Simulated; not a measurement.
Coupled-cluster run, C5H6F2 (`FC1=CCC(F)C1`).

```yaml
crystal:
  periodic: [false, false, false]
  atoms:
    - {symbol: F, position_ang: [-2.190887, 0.178875, -1.452939]}
    - {symbol: C, position_ang: [-1.084251, -0.019304, -0.740618]}
    - {symbol: C, position_ang: [-0.643233, -1.184951, -0.294832]}
    - {symbol: C, position_ang: [0.653580, -0.988343, 0.429451]}
    - {symbol: C, position_ang: [0.762936, 0.533869, 0.589908]}
    - {symbol: F, position_ang: [0.352361, 0.879241, 1.871565]}
    - {symbol: C, position_ang: [-0.212319, 1.143584, -0.415352]}
    - {symbol: H, position_ang: [-1.127000, -2.139005, -0.451531]}
    - {symbol: H, position_ang: [1.501168, -1.385389, -0.141067]}
    - {symbol: H, position_ang: [0.683214, -1.458808, 1.415720]}
    - {symbol: H, position_ang: [1.783317, 0.906454, 0.481184]}
    - {symbol: H, position_ang: [-0.756262, 1.979005, 0.032025]}
    - {symbol: H, position_ang: [0.297876, 1.519872, -1.308716]}
basis:
  gaussian: {orbitals: def2-TZVPP}
correlation: {method: ccsd_t}
output: {orbitals: {seedname: orbitals}}
```

```sh
$ dft run in.yaml --threads 4 --pin off --events-out ev --progress --plain --max-ram 11315MiB
```

Log, shortened:

```
Functional definition: HF
1855 factors; integrals over basis functions are off by at most 9.7e-4 eV
mean field evaluation 1: about -10658.1561 eV, gradient 4.1e1 eV
mean field evaluation 2: about -10658.4947 eV, gradient 4.1e1 eV
mean field evaluation 4: about -10662.5923 eV, gradient 4.7e0 eV
mean field evaluation 8: about -10662.6652 eV, gradient 3.0e-1 eV
mean field -10662.66575001 eV, -391.8457388984 hartree, gradient 4.6e-6 eV, S^2 0.000000; 0 other end points of the search recorded, 0 dependent functions left out
7 core orbitals not correlated: weight in the atoms' cores, before any rotation towards them, 1.000 or more for the frozen orbitals, at most 0.000 for the correlated occupied ones
reference -10662.66575001 eV, -391.8457388984 hartree; 20, 20 occupied and 274, 274 virtual orbitals, 1855 factors
second order -35.49401322 eV of doubles, -0.00000000 eV of singles
cycle   1  -35.50656728 eV  change   -1.3e-2 eV  update   1.2e-1
cycle   2  -36.27821039 eV  change   -7.7e-1 eV  update   3.6e-2
cycle   3  -36.46067346 eV  change   -1.8e-1 eV  update   1.8e-2
cycle   4  -36.44773391 eV  change    1.3e-2 eV  update   4.1e-3
cycle   5  -36.44556841 eV  change    2.2e-3 eV  update   1.7e-3
cycle   6  -36.44709470 eV  change   -1.5e-3 eV  update   4.6e-4
cycle   7  -36.44696395 eV  change    1.3e-4 eV  update   1.5e-4
cycle   8  -36.44684654 eV  change    1.2e-4 eV  update   4.5e-5
cycle   9  -36.44684538 eV  change    1.2e-6 eV  update   1.8e-5
perturbative correction -1.44854171 eV, -0.0532329260 hartree
Total energy: -10700.56113710 eV, -393.2383686877 hartree
```

It took 19 min on 4 threads of an Arm Neoverse V2 on a shared host, with 4.8 GiB of host memory at the peak.

The correlation energy is -37.895 eV, 3.8 % of it from (T); the T1 diagnostic reads 0.0113.
